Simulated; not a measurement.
(Me2Ga-mu-NH2)3 (C6H24Ga3N3). The state is a singlet with charge 0. Geometry PBE-D4/def2-SVP, basis def2-TZVP.

```json
{"run": "A", "HOMO (eV)": "-6.19", "LUMO (eV)": "-0.84"}
{"run": "B", "HOMO (eV)": "-7.24", "LUMO (eV)": "0.25"}
{"run": "C", "HOMO (eV)": "-6.10", "LUMO (eV)": "-0.35"}
{"run": "D", "HOMO (eV)": "-6.00", "LUMO (eV)": "-1.03"}
{"run": "E", "HOMO (eV)": "-7.07", "LUMO (eV)": "-0.06"}
{"run": "F", "HOMO (eV)": "-5.85", "LUMO (eV)": "-0.85"}
```

Single mean-field runs in def2-TZVP are fitted with def2-universal-jkfit.

Q: The runs used B97M-V, LDA (SPW92), PBE, PBE0, r2SCAN, r2SCAN0. Estimate which is which.

A: A B97M-V (0 % exact exchange); B r2SCAN0 (25 % exact exchange); C r2SCAN (0 % exact exchange); D LDA (SPW92) (0 % exact exchange); E PBE0 (25 % exact exchange); F PBE (0 % exact exchange). Exact exchange lowers occupied and raises empty levels; among semilocal functionals meta-GGAs tend to open the gap a little, and such runs are hard to tell apart. The gap grows from 4.97 eV (LDA (SPW92)) to 7.49 eV (r2SCAN0).

Timing: 6 timed runs behind this (inputs of 36 atoms) needed 4.8 to 8 s of wall time each (median 6.5 s), on one NVIDIA H100 GPU, with 2 threads of AMD EPYC 7R13. The hosts and some GPUs were shared, and the program was a development build.
